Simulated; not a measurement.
All-electron atom: Db IV in [Rn] 5f14 6d1 7s1 (not the ground configuration).

Method: Dirac Kohn-Sham, PBE, spin-unpolarised, spherical densities, point nucleus; open shells are shared between the two j in proportion to 2j + 1; computed with a radial shooting solver on a logarithmic mesh with Libxc functionals.

Energy parts (eV):
total: -1082775.30
kinetic: 1466843.02
electron-nucleus: -2923905.56
Hartree: 391094.06
exchange-correlation: -16806.82

Orbitals (lengths in bohr, moments of r in powers of bohr; <r^-3> diverges for s and p1/2; r(max) is where P^2 peaks):
| orbital | occ. | eigenvalue (eV) | r(max) | <r^-3> | <r> |
|---|---|---|---|---|---|
| 1s1/2 | 2 | -161844.1 | 0.006165 | - | 0.01100 |
| 2s1/2 | 2 | -31910.43 | 0.03895 | - | 0.04529 |
| 2p1/2 | 2 | -30861.96 | 0.02651 | - | 0.03589 |
| 2p3/2 | 4 | -23268.42 | 0.03735 | 57760 | 0.04810 |
| 3s1/2 | 2 | -8401.866 | 0.1112 | - | 0.1191 |
| 3p1/2 | 2 | -7932.791 | 0.1021 | - | 0.1111 |
| 3p3/2 | 4 | -6123.220 | 0.1232 | 15210 | 0.1328 |
| 3d3/2 | 4 | -5435.743 | 0.09370 | 2742 | 0.1136 |
| 3d5/2 | 6 | -5103.949 | 0.09904 | 1928 | 0.1197 |
| 4s1/2 | 2 | -2324.406 | 0.2464 | - | 0.2564 |
| 4p1/2 | 2 | -2106.691 | 0.2416 | - | 0.2530 |
| 4p3/2 | 4 | -1604.798 | 0.2809 | 4314 | 0.2937 |
| 4d3/2 | 4 | -1277.219 | 0.2672 | 751.0 | 0.2862 |
| 4d5/2 | 6 | -1191.349 | 0.2777 | 510.8 | 0.2974 |
| 4f5/2 | 6 | -759.9393 | 0.2295 | 135.5 | 0.2782 |
| 4f7/2 | 8 | -735.4187 | 0.2340 | 124.3 | 0.2835 |
| 5s1/2 | 2 | -579.0744 | 0.4965 | - | 0.5151 |
| 5p1/2 | 2 | -487.1263 | 0.5049 | - | 0.5283 |
| 5p3/2 | 4 | -351.5322 | 0.5815 | 1157 | 0.6120 |
| 5d3/2 | 4 | -221.0069 | 0.6090 | 176.2 | 0.6600 |
| 5d5/2 | 6 | -201.3337 | 0.6320 | 117.2 | 0.6873 |
| 5f5/2 | 6 | -54.0042 | 0.7160 | 19.37 | 0.8839 |
| 5f7/2 | 8 | -50.6574 | 0.7310 | 17.26 | 0.9090 |
| 6s1/2 | 2 | -112.8396 | 1.022 | - | 1.108 |
| 6p1/2 | 2 | -83.7362 | 1.094 | - | 1.212 |
| 6p3/2 | 4 | -60.4813 | 1.303 | 184.6 | 1.460 |
| 6d3/2 | 0.4 | -29.6497 | 1.658 | 15.91 | 1.977 |
| 6d5/2 | 0.6 | -27.9238 | 1.747 | 10.16 | 2.080 |
| 6f5/2 | 0 | -10.4138 | 3.777 | 0.4105 | 4.294 |
| 7s1/2 | 1 | -29.4456 | 2.384 | - | 2.613 |
| 7p1/2 | 0 | -22.8156 | 2.734 | - | 3.009 |
| 7p3/2 | 0 | -19.2541 | 3.224 | 30.79 | 3.486 |

The highest occupied level is 6d5/2 at -27.924 eV. The density falls to 0.001 e/bohr^3 at r = 3.85 bohr.

Run on one thread of a shared host, so times are rough (Arm Neoverse V2): 0.25 s of CPU time, 0.26 s wall, 15 iterations on 2585 mesh points.
